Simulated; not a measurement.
Values are calculated unless marked as measured or tabulated.
All-electron atom: Ds in [Rn] 5f12.5 6d9.5 7s2 (fractional occupations, a model configuration). Level of theory: Dirac Kohn-Sham, PBE, spin-unpolarised, spherical densities, finite nucleus; open shells fill j = l - 1/2 first; Fermi nuclear charge, rms radius 6.05 fm (estimated from 0.836 A^(1/3) + 0.57 fm) (a radial shooting solver on a logarithmic mesh with Libxc functionals).

X-ray form factor f0, the Fourier transform of the density (f0(0) = 110):

sin(theta)/lambda (1/angstrom),f0 (electrons)
0.05,108.560
0.1,104.734
0.15,99.584
0.2,94.052
0.25,88.676
0.3,83.669
0.4,74.869
0.5,67.464
0.6,61.176
0.8,51.194
1,43.818
1.25,37.095
1.5,32.033
2,24.241

Timing: the calculation behind this needed 0.29 s of wall time on one thread (processor not recorded).
